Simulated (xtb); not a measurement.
C₂H₅FO₂Si, SMILES OC([Si@H](C)F)=O. All values are semi-empirical tight-binding results from xtb (GFN2-xTB unless named), good for trends rather than for accurate numbers. Geometry: GFN2-xTB. The structure was generated by enumeration; whether it is a known compound was not checked. The values are those of a single conformer.

Optimised geometry:

```xyz
11

C     -1.8674    -0.7929     0.7008
Si    -0.6505     0.5512     0.1672
F     -0.9334     0.8845    -1.3892
C      1.1466    -0.1302     0.2010
O      2.0845     0.3414     0.7918
O      1.2595    -1.2396    -0.5378
H     -2.8910    -0.4663     0.5400
H     -1.7166    -1.7027     0.1232
H     -1.7623    -1.0457     1.7517
H     -0.7235     1.8320     0.8478
H      2.1747    -1.5702    -0.5432
```

Task: Estimate the properties. (An estimate is asked for; the answer gives what the named calculation found.)

Result: 
```json
{
  "orbital_gap": "3.71 eV",
  "dipole_moment": "2.45 D",
  "zero_point_energy": "44.1 kcal/mol",
  "G − E(el) at 298.15 K (modified RRHO)": "23.5 kcal/mol",
  "static polarisability (D4 model)": "63.2 bohr³",
  "solvation energy, GFN2-xTB/ALPB(water)": "-6.9 kcal/mol",
  "solvation energy, GFN2-xTB/ALPB(hexane)": "-4.1 kcal/mol"
}
```

Computed atomic charges and the Wiberg bond orders between heavy atoms:
charges (e) C1 -0.21, Si2 0.54, F3 -0.26, C4 0.25, O5 -0.41, O6 -0.37, H7 0.05, H8 0.07, H9 0.05, H10 -0.04, H11 0.32. Bond orders C1–Si2 0.94, Si2–F3 1.11, Si2–C4 0.77, C4–O5 1.81, C4–O6 1.17.
